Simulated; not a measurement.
All-electron atom: Np6+ in [Xe] 4f14 5d10 5f2 6s1 6p6 (not the ground configuration). All-electron calculation, scalar-relativistic Kohn-Sham, BLYP, spin-polarised, spherical densities, finite nucleus; open shells are filled with parallel spins first (spin-orbit coupling, left out, can overturn this in heavy ions); Fermi nuclear charge, rms radius 5.7436 fm. Program: a radial shooting solver on a logarithmic mesh with Libxc functionals.

Unscreened Slater integrals over Kohn-Sham orbitals (cm^-1). They are taken over the spin-up orbitals.

integral,value
"F0(5f,5f)",168120
"F2(5f,5f)",85931
"F4(5f,5f)",56755
"F6(5f,5f)",41878
"F0(5f,6p)",137620
"F2(5f,6p)",63332
"G2(5f,6p)",40357
"G4(5f,6p)",30659
"F0(5f,6s)",153180
"G3(5f,6s)",48986
"F0(5f,5d)",191960
"F2(5f,5d)",93392
"F4(5f,5d)",60707
"G1(5f,5d)",111660
"G3(5f,5d)",69333
"G5(5f,5d)",49603
"F0(6p,6p)",123040
"F2(6p,6p)",67940
"F0(6p,6s)",131900
"G1(6p,6s)",83989
"F0(6p,5d)",147880
"F2(6p,5d)",52662
"G1(6p,5d)",15856
"G3(6p,5d)",15405
"F0(6s,6s)",144260
"F0(6s,5d)",168240
"G2(6s,5d)",29891
"F0(5d,5d)",231270
"F2(5d,5d)",122870
"F4(5d,5d)",83851

Derived for the open shells (J is the average intra-shell exchange parameter used in DFT+U). 5f: F4/F2 = 0.660, F6/F2 = 0.487, J = (286 F2 + 195 F4 + 250 F6)/6435 = 7166 cm^-1.

The calculation behind this needed 0.37 s (wall time) on one thread (processor not recorded).
